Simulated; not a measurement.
Stepwise reaction of `C[S][Zn][S]C` with hydrogen chloride, as a gas-phase model of exchange steps in deposition or etching. ΔE in kJ/mol; ΔG adds harmonic PBE0-D4 terms to CCSD(T)/CBS, at 1 bar.

Gas-phase electronic energies from the program, PBE0-D4/def2-TZVP geometries. CCSD(T)/CBS adds triple-zeta CCSD(T) − MP2 to the extrapolated MP2 energy (def2 sets, frozen cores). This one scheme is used for every species. Functionals use def2-TZVPP. B3LYP here is the variant with VWN-RPA as its local correlation; programs differ in this. Scalar relativity is left out up to krypton. Each species was taken in one conformer, which may not be the lowest.

```csv
step,reaction,PBE-D4,B3LYP-D4,ωB97M-V,CCSD(T)/CBS,ΔG(600 K)
1,`C[S][Zn][S]C` + HCl → `C[S][Zn][Cl]` + CH₃SH,-41.5,-49.0,-51.7,-50.5,-55.5
```

Question: Give the row of step 2, `C[S][Zn][Cl]` + HCl → `[Cl][Zn][Cl]` + CH₃SH. (An estimate is asked.)

Answer: Computed: 
```csv
step,reaction,PBE-D4,B3LYP-D4,ωB97M-V,CCSD(T)/CBS,ΔG(600 K)
2,`C[S][Zn][Cl]` + HCl → `[Cl][Zn][Cl]` + CH₃SH,-35.2,-42.4,-45.7,-45.7,-39.3
```

Question: By hand: ΔE of the 2 steps together at CCSD(T)/CBS.

Answer: (-50.5) + (-45.7) = -96.2 kJ/mol, or -48.1 kJ/mol a step.

In ΔE the steps differ by no more than 4.8 kJ/mol. All are downhill at CCSD(T)/CBS. ΔG lies between -55.5 and -39.3 kJ/mol a step. PBE-D4 differs from CCSD(T)/CBS by 9.0 to 10.5 kJ/mol a step. Isolated molecules leave out the surface, adducts and barriers. Largest T1 diagnostic: 0.013.

Wall times of runs on species here (2 to 11 atoms): CCSD(T)/def2-TZVPP single point (2 runs), 0.25 to 1.4 s each on 2 to 4 threads; PBE0-D4/def2-TZVP vibrational analysis (5 runs), 1.5 to 90 s each on 2 to 4 threads, plus one NVIDIA H100 GPU for one of the runs. They ran on various AMD EPYC, Arm Neoverse and Intel Xeon processors (where recorded). Some hosts and some GPUs were shared, so the times are rough. The program was a development build.
